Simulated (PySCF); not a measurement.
NMR parameters of Mo(SbMe3)(CO)5

Mo(SbMe3)(CO)5, C8H9MoO5Sb, point group C1.

Geometry:
| atom | x (Å) | y (Å) | z (Å) |
| --- | --- | --- | --- |
| Mo1 | -0.015 | -0.025 | -1.846 |
| Sb2 | 0.001 | 0.005 | 0.895 |
| C3 | 1.755 | 0.742 | 1.884 |
| C4 | -1.494 | 1.178 | 1.889 |
| C5 | -0.250 | -1.851 | 1.938 |
| H6 | 1.632 | 0.690 | 2.975 |
| H7 | 1.927 | 1.783 | 1.579 |
| H8 | 2.620 | 0.136 | 1.578 |
| H9 | -1.392 | 2.227 | 1.578 |
| H10 | -2.488 | 0.816 | 1.591 |
| H11 | -1.382 | 1.100 | 2.979 |
| H12 | -1.216 | -2.292 | 1.657 |
| H13 | 0.553 | -2.541 | 1.643 |
| H14 | -0.219 | -1.689 | 3.025 |
| C15 | -0.031 | -0.036 | -3.840 |
| O16 | -0.040 | -0.044 | -4.988 |
| C17 | 2.024 | 0.008 | -1.846 |
| O18 | 3.170 | 0.027 | -1.843 |
| C19 | -2.054 | -0.057 | -1.808 |
| O20 | -3.200 | -0.076 | -1.784 |
| C21 | -0.049 | 2.014 | -1.839 |
| O22 | -0.071 | 3.160 | -1.833 |
| C23 | 0.019 | -2.065 | -1.820 |
| O24 | 0.043 | -3.210 | -1.805 |

GIAO calculations in PySCF 2.14.0 with density-fitted response routines on the PBE0-D3(BJ)/def2-SVP structure: isolated species, scalar relativity only through the core potential, equivalent atoms averaged; basis pcSseg-1 (def2-TZVP on Mo, def2-TZVP on Sb).

Problem. Give the isotropic shieldings (ppm) with PBE0, wB97X-D.

Solution. 
```tsv
atoms	environment	PBE0	wB97X-D
O16	oxygen bonded to C	-94.6	-97.5
O18/O20/O22/O24	oxygen bonded to C	-89.6	-91.9
C15	carbon bonded to Mo, O	-40.1	-42.7
C17/C19/C21/C23	carbon bonded to Mo, O	-36.4	-38.5
C3/C4/C5	carbon bonded to Sb, 3 H	176.9	178.2
H6/H7/H8/H9/H10/H11/H12/H13/H14	hydrogen on a carbon bonded to Sb	30.36	30.54
HOMO–LUMO gap (eV)	–	5.12	8.32
```

Problem. And the chemical shifts, against references computed in the same way?

Solution. 
```csv
atoms,"nucleus, reference",PBE0,wB97X-D
O16,"17O, H2O",429.2,430.7
O18/O20/O22/O24,"17O, H2O",424.2,425.1
C15,"13C, TMS",224.5,227.3
C17/C19/C21/C23,"13C, TMS",220.8,223.0
C3/C4/C5,"13C, TMS",7.5,6.3
H6/H7/H8/H9/H10/H11/H12/H13/H14,"1H, TMS",0.91,0.84
```

Problem. Which part of the shielding of O16 depends on the functional?

Solution. Diamagnetic: PBE0 400, wB97X-D 400 ppm; paramagnetic: PBE0 -494, wB97X-D -498 ppm. The diamagnetic part, set mainly by inner electrons, hardly moves; the paramagnetic part goes with low-lying magnetically allowed excitations and carries the spread.

Mo, Sb is described by an effective core potential, so it has no shielding of its own here; spin–orbit effects on the atoms bonded to it, which can be large, are absent, and the values of these neighbours are rough. Unscaled 17O shifts of doubly bonded oxygen tend to come out too high, by tens of ppm or more. Experimental scales use liquid or dissolved standards, which lie at an offset from isolated H2O (liquid H2O: subtract about 36 ppm).

Run times: of two timed runs behind this (inputs of 24 atoms), the shorter took 80 s of wall time and the longer 85 s, on 2 threads of AMD EPYC 9R45. The hosts were shared with other jobs.
